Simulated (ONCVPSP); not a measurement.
**Scattering properties, ONCV potential for Gd**

ONCVPSP 4.0.1 input, shortened (lines: element, Z, core and valence counts, functional; n l f; lmax; l rc ep ncon nbas qcut; lloc lpopt rc5 dvloc0; l nproj debl; icmod fcfact rcfact), PBE, scalar-relativistic:

```
  Gd 64.00    9    5        4      upf
    1    0    2.00
    2    0    2.00
    2    1    6.00
    3    0    2.00
    3    1    6.00
    3    2   10.00
    4    0    2.00
    4    1    6.00
    4    2   10.00
    4    3    7.00
    5    0    2.00
    5    1    6.00
    5    2    1.00
    6    0    2.00
    3
    0    2.50    0.00    4    8    4.60
    1    1.60    0.00    4    7    6.10
    2    2.55    0.00    4    9    3.20
    3    0.85    0.00    4    9   19.00
    4    5    0.80   -1.00
    0    2    0.50
    1    2    3.80
    2    1    2.70
    3    2    2.80
    3    2.25    1.75
```

The phase is arctan(r·R′/R) of the radial function R(r), unwrapped; energies in Ha, scanned from -3 to 5 Ha. A pole is an energy at which the radial function vanishes at the test radius. The pseudo phase is shifted by a multiple of π to meet the all-electron one at the reference energy, and phase errors are pseudo minus all-electron; the curves can meet again beyond the range given. Levels narrower than the energy grid can be missing from the lists of poles.

```tsv
channel	radius (bohr)	reference energy (Ha)	poles, all-electron	poles, pseudo	unbroken range about the reference energy with phases within 0.05 rad	phase error 1 Ha above the reference energy (rad)
s	2.55	-0.15	-1.75, 2.16	-1.75, 2.01, 4.09	below 2.5	-0.004
p	1.63	-1.00	1.23	-2.05, 1.23	above -2.0	+0.000
d	2.59	-0.09	0.50, 4.20	0.36, 0.58	below 0.3	-3.106
f	0.86	-0.32	3.27	3.27	the whole range	+0.000
```

Note: ghosts flagged at negative energy: s at -356.7 eV, p at -55.9 eV; GHOST(+) flagged for d at 11.0 eV. A true bound ghost makes a file unfit for plane-wave use.

Phases in the p channel:

```json
{"E (Ha)": "-2.98", "all-electron": "0.916", "pseudo": "4.052"}
{"E (Ha)": "-2.76", "all-electron": "0.815", "pseudo": "3.949"}
{"E (Ha)": "-2.54", "all-electron": "0.677", "pseudo": "3.807"}
{"E (Ha)": "-2.32", "all-electron": "0.483", "pseudo": "3.605"}
{"E (Ha)": "-2.10", "all-electron": "0.217", "pseudo": "3.259"}
{"E (Ha)": "-1.88", "all-electron": "-0.112", "pseudo": "-0.094"}
{"E (Ha)": "-1.66", "all-electron": "-0.448", "pseudo": "-0.444"}
{"E (Ha)": "-1.44", "all-electron": "-0.730", "pseudo": "-0.729"}
{"E (Ha)": "-1.22", "all-electron": "-0.938", "pseudo": "-0.938"}
{"E (Ha)": "-1.00", "all-electron": "-1.088", "pseudo": "-1.088"}
{"E (Ha)": "-0.78", "all-electron": "-1.196", "pseudo": "-1.196"}
{"E (Ha)": "-0.56", "all-electron": "-1.278", "pseudo": "-1.278"}
{"E (Ha)": "-0.34", "all-electron": "-1.340", "pseudo": "-1.340"}
{"E (Ha)": "-0.12", "all-electron": "-1.391", "pseudo": "-1.391"}
{"E (Ha)": "0.10", "all-electron": "-1.432", "pseudo": "-1.432"}
{"E (Ha)": "0.32", "all-electron": "-1.466", "pseudo": "-1.466"}
{"E (Ha)": "0.54", "all-electron": "-1.496", "pseudo": "-1.496"}
{"E (Ha)": "0.76", "all-electron": "-1.522", "pseudo": "-1.522"}
{"E (Ha)": "0.98", "all-electron": "-1.546", "pseudo": "-1.546"}
{"E (Ha)": "1.20", "all-electron": "-1.568", "pseudo": "-1.568"}
{"E (Ha)": "1.42", "all-electron": "-1.588", "pseudo": "-1.588"}
{"E (Ha)": "1.64", "all-electron": "-1.607", "pseudo": "-1.607"}
{"E (Ha)": "1.86", "all-electron": "-1.626", "pseudo": "-1.626"}
{"E (Ha)": "2.08", "all-electron": "-1.644", "pseudo": "-1.644"}
{"E (Ha)": "2.30", "all-electron": "-1.662", "pseudo": "-1.662"}
{"E (Ha)": "2.52", "all-electron": "-1.681", "pseudo": "-1.681"}
{"E (Ha)": "2.74", "all-electron": "-1.701", "pseudo": "-1.701"}
{"E (Ha)": "2.96", "all-electron": "-1.721", "pseudo": "-1.721"}
{"E (Ha)": "3.18", "all-electron": "-1.744", "pseudo": "-1.744"}
{"E (Ha)": "3.40", "all-electron": "-1.769", "pseudo": "-1.769"}
{"E (Ha)": "3.62", "all-electron": "-1.797", "pseudo": "-1.797"}
{"E (Ha)": "3.84", "all-electron": "-1.829", "pseudo": "-1.829"}
{"E (Ha)": "4.06", "all-electron": "-1.867", "pseudo": "-1.867"}
{"E (Ha)": "4.28", "all-electron": "-1.913", "pseudo": "-1.913"}
{"E (Ha)": "4.50", "all-electron": "-1.970", "pseudo": "-1.971"}
{"E (Ha)": "4.72", "all-electron": "-2.045", "pseudo": "-2.046"}
{"E (Ha)": "4.94", "all-electron": "-2.144", "pseudo": "-2.147"}
```

Timing: the ONCVPSP run behind this needed 5.6 s on one thread (processor not recorded).
